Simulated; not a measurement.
All-electron atom: neutral oganesson in [Rn] 5f14 6d10 7s2 7p6 (a chosen configuration; the ground configuration is not known). All-electron calculation, Dirac Kohn-Sham, PBE, spin-unpolarised, spherical densities, finite nucleus; Fermi nuclear charge, rms radius 6.14 fm (estimated from 0.836 A^(1/3) + 0.57 fm). Program: a radial shooting solver on a logarithmic mesh with Libxc functionals.

Radial electron density D(r) = 4 pi r^2 rho(r):

r (bohr),D(r) (e/bohr)
0.0009489,101.5
0.001296,131.1
0.001785,164.5
0.002458,196.8
0.003386,221.7
0.004662,231.6
0.006421,222.4
0.008772,201.0
0.01208,186.3
0.01664,200.2
0.02291,232.8
0.03155,237.5
0.04345,207.5
0.05983,216.1
0.08174,248.9
0.1126,203.9
0.155,181.3
0.2135,191.5
0.294,111.0
0.4049,85.91
0.5531,75.26
0.7617,42.06
1.049,24.46
1.445,13.37
1.989,6.422
2.74,2.820
3.743,1.004
5.154,0.2139
7.098,0.02210
9.775,0.0007980

D(r) has 5 maxima, at r = 0.00470, 0.0278, 0.0817, 0.194, 0.442 bohr, and minima at 0.0124, 0.0490, 0.141, 0.377 bohr, inside which lie 2.36, 10.38, 30.20, 63.88 electrons.

Cost: the calculation behind this took 0.29 s of wall time on one thread (processor not recorded).
